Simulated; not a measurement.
Geometry optimisation, DFT PBE-D3(BJ), scalar-relativistic, plane waves, PAW.

The input (input.yaml):

```yaml
crystal:
  lattice:
    - [6.56232, 0.0, 0.0]
    - [0.0, 6.56232, 0.0]
    - [0.0, 0.0, 6.56232]
  atoms:
    - { symbol: O, position: [0.0160887, 0.1434427, -0.0052981] }
    - { symbol: H, position: [0.1174593, 0.0745853, -0.0875594] }
    - { symbol: H, position: [-0.0026402, 0.0539694, 0.1105812] }
    - { symbol: O, position: [0.6857271, 0.5709547, 0.8385999] }
    - { symbol: H, position: [0.7009787, 0.7011952, 0.7708574] }
    - { symbol: H, position: [0.66622, 0.4752294, 0.7279635] }
    - { symbol: O, position: [0.1273754, 0.7730011, 0.4371118] }
    - { symbol: H, position: [-0.0075668, 0.7414847, 0.4879212] }
    - { symbol: H, position: [0.1259304, 0.7227088, 0.2983571] }
    - { symbol: O, position: [0.3214326, 0.4482063, 0.9217597] }
    - { symbol: H, position: [0.3645904, 0.3757519, 0.8006316] }
    - { symbol: H, position: [0.2391358, 0.3498297, 0.9947908] }
    - { symbol: O, position: [0.6329162, 0.6099911, 0.4051807] }
    - { symbol: H, position: [0.7500913, 0.6609577, 0.3313116] }
    - { symbol: H, position: [0.5186997, 0.680915, 0.3442818] }
    - { symbol: O, position: [0.476773, 0.0949446, 0.2937327] }
    - { symbol: H, position: [0.3876852, 0.0512426, 0.1844727] }
    - { symbol: H, position: [0.4001111, 0.2009464, 0.3620761] }
    - { symbol: O, position: [0.677068, 1.0074635, 0.6499562] }
    - { symbol: H, position: [0.6666078, 1.103663, 0.5385089] }
    - { symbol: H, position: [0.6045388, 0.8884683, 0.6013361] }
    - { symbol: O, position: [0.2852283, 0.8100292, 0.945235] }
    - { symbol: H, position: [0.1844122, 0.8197601, 0.8378773] }
    - { symbol: H, position: [0.4077364, 0.766548, 0.8753392] }
    - { symbol: S, position: [0.0055655, 0.1718681, 0.3968161] }
    - { symbol: O, position: [0.0776023, 0.0765444, 0.5875059] }
    - { symbol: O, position: [0.119022, 0.3449743, 0.3084963] }
basis:
  ecutwfc: 420.0
kpoints:
  mp_grid: { grid: [1, 1, 1] }
hamiltonian:
  xc: pbe
  dispersion: d3bj
scf:
  occupations: { method: fermi_dirac, width: 0.02 }
  lower_state_search: "off"
relax:
  f_tol: 0.3
  max_steps: 15
  adjacent_minimum: "off"
```

Run as:

```bash
$ dft run input.yaml --threads 1 --pin off --max-ram 3072MiB --backend cpu --events-out ev --progress --plain --runs-dir out
```

Task: Where does it end, and by what steps?

Result: It did not converge within its limit. Limits of this set-up: coarse k mesh. After 14 steps the energy has fallen by 4.427 eV; H23 moved furthest, 1.49 Å.

```tsv
step	energy less start (eV)	largest force component (eV/Å)	accepted
0	0.0000	2.349	yes
1	-1.0394	1.483	yes
2	-1.7094	2.252	yes
3	-2.1629	2.090	yes
4	-2.5289	1.106	yes
5	-2.8180	1.349	yes
6	-3.0807	1.698	yes
7	-3.3685	1.127	yes
8	-3.5924	0.873	yes
9	-3.8115	1.195	yes
10	-3.9817	0.976	yes
11	-4.1244	1.235	yes
12	-4.2699	0.745	yes
13	-4.3498	1.090	yes
14	-4.4272	0.426	yes
```

```xyz
27
Lattice="6.5623 0.0000 0.0000 0.0000 6.5623 0.0000 0.0000 0.0000 6.5623" Properties=species:S:1:pos:R:3
O -0.209 0.846 0.092
H 0.044 0.611 -0.824
H -0.136 0.011 0.606
O 5.124 4.303 5.661
H 4.897 4.911 4.909
H 5.048 3.408 5.290
O 0.118 5.391 2.169
H -0.662 5.408 2.764
H 0.458 4.458 2.260
O 1.715 2.958 6.184
H 1.728 2.626 5.267
H 1.014 2.398 6.589
O 4.101 3.209 1.897
H 4.740 3.482 1.210
H 3.375 3.851 1.787
O 2.874 0.766 1.924
H 2.783 0.134 1.143
H 3.329 1.610 1.644
O 4.140 6.285 4.108
H 3.699 6.595 3.269
H 3.425 6.347 4.788
O 2.769 5.449 6.615
H 2.123 4.713 6.470
H 3.631 5.012 6.412
S 0.752 1.382 2.749
O 1.023 1.038 4.150
O 0.759 2.825 2.462
```

The run took 26 s on 1 thread of Arm Neoverse V2, with other jobs on the host, peak memory 0.34 GiB.
